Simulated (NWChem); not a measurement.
System: C2H3ClO2Si; SMILES Cl[SiH]1OC=CO1

```xyz
9

Cl    -0.4361     1.9801     0.0000
Si     0.6642     0.2528     0.0000
O      0.2150    -0.7817     1.2462
C     -0.4167    -1.8604     0.6696
C     -0.4167    -1.8604    -0.6696
O      0.2150    -0.7817    -1.2462
H      2.0918     0.6133     0.0000
H     -0.8499    -2.5971     1.3442
H     -0.8499    -2.5971    -1.3442
```
Atoms are numbered in this order, from 1.

Results from NWChem. All runs use the structure optimised with PBE0/def2-SVP. Level: PBE0/def2-SVP with SMD (1 M gas to 1 M solution), gas-phase geometry. Reactions with the solvent are ignored.

### Question
What does the run give for solvent water? Quantities: solvation free energy (kcal/mol); cavity-dispersion-structure term (kcal/mol); dipole in solution (D).

### Answer
The solvation free energy (kcal/mol) is -1.4. The cavity-dispersion-structure term (kcal/mol) is 3.4. The dipole in solution (D) is 1.45.
